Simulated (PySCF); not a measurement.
Calculation: PBE-D3(BJ)/def2-TZVP // BP86-D3(BJ)/def2-SVP (PySCF). All species are isolated molecules in the gas phase. One relaxed conformer stands for a flexible species; it need not be the lowest. 

Reference species: [Mo(=O)2(OCH3)2] (neutral, multiplicity 1).

```json
{
 "HOMO": "-7.05 eV",
 "coordination_number": "4",
 "LUMO": "-2.88 eV"
}
```

Changed species: [Hf(OCH3)4] (M = Hf; the reference has M = Mo, dioxo).

Q: Give the shifts of the HOMO, coordination number and LUMO.

A: the HOMO rises by 1.04 eV, to -6.01 eV; the coordination number stays essentially unchanged; the LUMO increases by 2.36 eV, to -0.52 eV.
